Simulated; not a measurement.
Results at the PBE0-D4/def2-TZVP geometry: HOMO–LUMO gap (PBE/def2-TZVPP) 3.53 eV; size of the dipole moment (ωB97M-V/def2-TZVPP) 6.85 D; HOMO energy (B3LYP/def2-TZVPP) -7.65 eV.

(1) Which molecule gave them?
A. `CC1=CC(C)=[O+][B-](O)(O)O1`
B. `CC1=CC(C)=[O+][Al-]([CH3])([F])[O]1`
C. `CC1=CC(C)=[O+][Ga-]([F])([Cl])[O]1`
D. `[F][Ga-]1([Cl])[O]C=CC=[O+]1`

Answers

(1) C. The others give `CC1=CC(C)=[O+][B-](O)(O)O1`: 3.52, 4.78, -7.21; `[F][Ga-]1([Cl])[O]C=CC=[O+]1`: 3.42, 5.87, -8.05; `CC1=CC(C)=[O+][Al-]([CH3])([F])[O]1`: 3.41, 5.62, -7.32.

B3LYP here is the variant with VWN-RPA as its local correlation; programs differ in this.

Wall time of a run on species here: PBE0-D4/def2-TZVP vibrational analysis, 4.3 min. It ran on one NVIDIA H100 GPU, with 2 threads of AMD EPYC 7R13. Shared host and GPU; development build.
